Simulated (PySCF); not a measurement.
From one molecule to another.

First species: C5H12O2Si.
Z-matrix (Å and degrees, GFN2-xTB geometry), rows numbered from 1:
```
C 
C   1  1.5229
C   2  1.5317  1  111.42
O   3  1.4057  2  114.35  1    64.54
C   4  1.4142  3  114.88  2    74.31
C   5  1.5309  4  110.88  3   168.45
O   6  1.4301  5  100.36  4   123.31
Si  7  1.6527  6   97.53  5    -3.95
H   1  1.0867  2  109.86  3   -54.29
H   1  1.0872  2  110.68  3  -174.52
H   1  1.0879  2  110.40  3    65.17
H   2  1.0923  1  109.82  3   120.89
H   2  1.0916  1  110.10  3  -120.14
H   3  1.1019  2  109.50  1  -171.97
H   3  1.0940  2  109.61  1   -52.87
H   5  1.0978  4  109.63  3    43.66
H   6  1.0902  5  115.11  4  -119.29
H   6  1.0901  5  111.61  4     6.88
H   8  1.4578  5  115.98  4   136.89
H   8  1.4549  5  116.22  4    -3.41
```

Second species: C8H14NP.
InChI=1S/C8H14NP/c1-7(2)10(6-5-9)8-3-4-8/h7-8H,3-4,6H2,1-2H3

Levels: PBE0/pcSseg-1 for dipole moment, HOMO energy, LUMO energy and HOMO–LUMO gap; GFN2-xTB for rotational constant A and rotational constant C. Geometries: GFN2-xTB. Each species is one conformer at its optimised geometry, gas phase, non-relativistic unless stated; the electronic structure was computed with PySCF and density fitting.

The conformers computed, where there is a choice (atom-mapped SMILES and torsion angles):
- `[CH3:1][CH2:2][CH2:3][O:4][C@H:5]1[CH2:6][O:7][SiH2:8]1`: C1–C2–C3–O4 65°, C2–C3–O4–C5 74°, C3–O4–C5–C6 168°
- `[CH3:1][CH:2]([CH3:3])[P:4]([CH2:5][C:6]#[N:7])[CH:8]1[CH2:9][CH2:10]1`: C1–C2–P4–C5 -73°, C2–P4–C5–C6 -167°, C2–P4–C8–C9 -105°

```json
{"property": "dipole moment", "column X": "4.58 D", "column Y": "2.42 D"}
{"property": "HOMO energy", "column X": "-7.21 eV", "column Y": "-6.81 eV"}
{"property": "LUMO energy", "column X": "0.41 eV", "column Y": "-0.20 eV"}
{"property": "HOMO–LUMO gap", "column X": "7.62 eV", "column Y": "6.61 eV"}
{"property": "rotational constant A", "column X": "1.483 GHz", "column Y": "3.098 GHz"}
{"property": "rotational constant C", "column X": "0.604 GHz", "column Y": "0.892 GHz"}
```

Task: Which column belongs to which species?

Result: Column X is the second species and column Y the first. The first has 20 atoms and 72 electrons, the second 24 and 84.

Task: How does each property change from the first species to the second?

Result: dipole moment +2.16 D; HOMO energy -0.40 eV; LUMO energy +0.61 eV; HOMO–LUMO gap +1.01 eV; rotational constant A -1.615 GHz; rotational constant C -0.288 GHz.

On the first: The dipole matches unit charges of opposite sign 0.50 Å apart (1 e·Å = 4.8032 D).

On the second: The dipole matches unit charges of opposite sign 0.95 Å apart (1 e·Å = 4.8032 D).

Time and hardware: of two timed runs behind this (PBE0/pcSseg-1 NMR shielding; inputs of 20 to 24 atoms), the shorter needed 60 s of wall time and the longer 66 s, on one thread of Arm Neoverse N1 or Arm Neoverse V2. The hosts were shared with other jobs, which can slow a run.
